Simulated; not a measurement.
Correlation energies from several functionals, in hartree. Species: Se4+ [Ar] 3d10 4s2; Am [Rn] 5f7 7s2. All-electron calculation, non-relativistic Kohn-Sham, exchange-only PBE, spin-polarised, spherical densities, point nucleus. Program: a radial shooting solver on a logarithmic mesh with Libxc functionals. Every spin shell is full or empty, so the densities are truly spherical. Functionals are evaluated on that one density, not self-consistently.

| functional | Se4+ | Am |
|---|---|---|
| PW92 | -2.8612 | -10.013 |
| VWN5 | -2.8746 | -10.053 |
| Wigner | -1.6152 | -5.0405 |
| PBE | -1.4937 | -5.9685 |
| PBEsol | -1.7118 | -6.6622 |
| LYP | -1.5121 | -5.1552 |
| AM05 | -2.6414 | -9.4676 |
| OP (B88) | -1.4623 | -5.0614 |
| TPSS | -1.4978 | -5.9665 |
| revTPSS | -1.5185 | -6.0149 |
| SCAN | -1.5046 | -6.0384 |
| r2SCAN | -1.5158 | -6.0504 |
| B95 | -1.8305 | -7.4524 |

Of two timed runs behind this, the shorter took 0.12 s of wall time and the longer 0.25 s, on one thread (processor not recorded).
